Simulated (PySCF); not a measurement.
Isomers of C5H3FN2O.

All values: PBE0/pcSseg-1 (PySCF) at GFN2-xTB geometries, gas phase, one conformer each.

**Question.** Rank by dipole moment, highest first.
A. `[CH3:1][O:2]/[C:3]([C:4]#[N:5])=[C:6](/[F:7])[C:8]#[N:9]` with C1–O2–C3–C4 0°
B. `[O:1]=[CH:2][c:3]1[cH:4][cH:5][n:6][n:7][c:8]1[F:9]` with O1–C2–C3–C4 0°
C. `Cc1nc(C#N)c(F)o1`

**Answer.** C (5.42 D), A (3.41 D), B (1.89 D).

**Question.** Rank by the lowest IAO charge on any atom, lowest value first.
A. `[O:1]=[CH:2][c:3]1[cH:4][c:5]([F:6])[cH:7][n:8][n:9]1` with O1–C2–C3–C4 0°
B. `[CH3:1][O:2]/[C:3]([C:4]#[N:5])=[C:6](/[F:7])[C:8]#[N:9]` with C1–O2–C3–C4 0°
C. `Cc1nc(C#N)c(F)o1`

**Answer.** C (-0.446 e), A (-0.374 e), B (-0.297 e).

**Question.** Rank by LUMO energy, highest first.
A. `[O:1]=[CH:2][c:3]1[cH:4][c:5]([F:6])[cH:7][n:8][n:9]1` with O1–C2–C3–C4 0°
B. `CC1=NC(C#N)=C(F)O1`
C. `[O:1]=[CH:2][c:3]1[cH:4][cH:5][n:6][n:7][c:8]1[F:9]` with O1–C2–C3–C4 0°

**Answer.** B (-1.18 eV), A (-2.80 eV), C (-3.17 eV).

All values together:

```json
{"SMILES": "Cc1nc(C#N)c(F)o1", "μ (D)": "5.42", "HOMO (eV)": "-7.73", "LUMO (eV)": "-1.18", "lowest IAO charge (e)": "-0.446 (C)", "highest IAO charge (e)": "+0.458 (C)", "lowest Hirshfeld charge (e)": "-0.199 (N)", "highest Hirshfeld charge (e)": "+0.166 (C)"}
{"SMILES": "O=Cc1ccnnc1F", "μ (D)": "1.89", "HOMO (eV)": "-7.51", "LUMO (eV)": "-3.17", "lowest IAO charge (e)": "-0.368 (O)", "highest IAO charge (e)": "+0.404 (C)", "lowest Hirshfeld charge (e)": "-0.202 (O)", "highest Hirshfeld charge (e)": "+0.151 (C)"}
{"SMILES": "O=Cc1cc(F)cnn1", "μ (D)": "2.03", "HOMO (eV)": "-7.49", "LUMO (eV)": "-2.80", "lowest IAO charge (e)": "-0.374 (O)", "highest IAO charge (e)": "+0.300 (C)", "lowest Hirshfeld charge (e)": "-0.206 (O)", "highest Hirshfeld charge (e)": "+0.130 (C)"}
{"SMILES": "CO/C(C#N)=C(/F)C#N", "μ (D)": "3.41", "HOMO (eV)": "-7.82", "LUMO (eV)": "-2.80", "lowest IAO charge (e)": "-0.297 (O)", "highest IAO charge (e)": "+0.226 (C)", "lowest Hirshfeld charge (e)": "-0.171 (N)", "highest Hirshfeld charge (e)": "+0.089 (C)"}
```

Conformers: `[O:1]=[CH:2][c:3]1[cH:4][cH:5][n:6][n:7][c:8]1[F:9]` with O1–C2–C3–C4 0°; `[O:1]=[CH:2][c:3]1[cH:4][c:5]([F:6])[cH:7][n:8][n:9]1` with O1–C2–C3–C4 0°; `[CH3:1][O:2]/[C:3]([C:4]#[N:5])=[C:6](/[F:7])[C:8]#[N:9]` with C1–O2–C3–C4 0°.

Time and hardware: 4 timed runs behind this (PBE0/pcSseg-1 NMR shielding; inputs of 12 atoms) took 26 to 51 s of wall time each, on one thread of various Arm Neoverse and Intel Xeon processors. The hosts were shared with other jobs, which can slow a run.
